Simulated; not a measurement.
Fr, 87 electrons, occupied as [Rn] 7s1.

All-electron calculation, scalar-relativistic Kohn-Sham, exchange-only B88, spin-unpolarised, spherical densities, finite nucleus; Fermi nuclear charge, rms radius 5.6951 fm. Program: a radial shooting solver on a logarithmic mesh with Libxc functionals.

Energy parts (eV):
part                   energy
total              -659735.44
kinetic             759033.40
electron-nucleus  -1656816.03
Hartree             249587.52
exchange            -11540.33

Orbitals (lengths in bohr, moments of r in powers of bohr; <r^-3> diverges for s and p1/2):
orbital  occ.  eigenvalue (eV)  <r^-3>      <r>
1s          2        -101316.6       -  0.01480
2s          2        -18536.10       -  0.06222
2p          6        -15677.00   37600  0.05718
3s          2        -4571.420       -   0.1605
3p          6        -3765.212    8922   0.1635
3d         10        -3003.047    1039   0.1484
4s          2        -1104.746       -   0.3503
4p          6        -840.7427    2271   0.3751
4d         10        -554.1117   237.8   0.3914
4f         14        -242.9441   51.10   0.3972
5s          2        -220.3851       -   0.7499
5p          6        -142.3687   485.5   0.8476
5d         10         -56.4756   38.26    1.035
6s          2         -27.4566       -    1.765
6p          6         -11.2962   59.81    2.274
7s          1          -1.7447       -    5.746

The highest occupied level is 7s at -1.745 eV. For comparison, the ionisation energy in NIST's Atomic Spectra Database is 4.073 eV (measured). In exact Kohn-Sham theory the highest level is minus the ionisation energy, but local and semilocal functionals leave it too shallow, through self-interaction and a potential that decays too fast; potentials with the right tail come closer. The density falls to 0.001 e/bohr^3 at r = 4.88 bohr. Summed over all electrons, <r^2> = 104.8 bohr^2, which gives a Langevin (diamagnetic) susceptibility term of -83 x 10^-6 cm^3/mol. The electron density at the nucleus is 4.461e+06 e/bohr^3 (large components only).

Beside tabulated values, note that spin-unpolarised runs miss the spin-polarisation part of the exchange energy of open shells, and scalar-relativistic runs lack spin-orbit coupling.

Time and hardware: the run behind this took 0.26 s on one thread (processor not recorded).
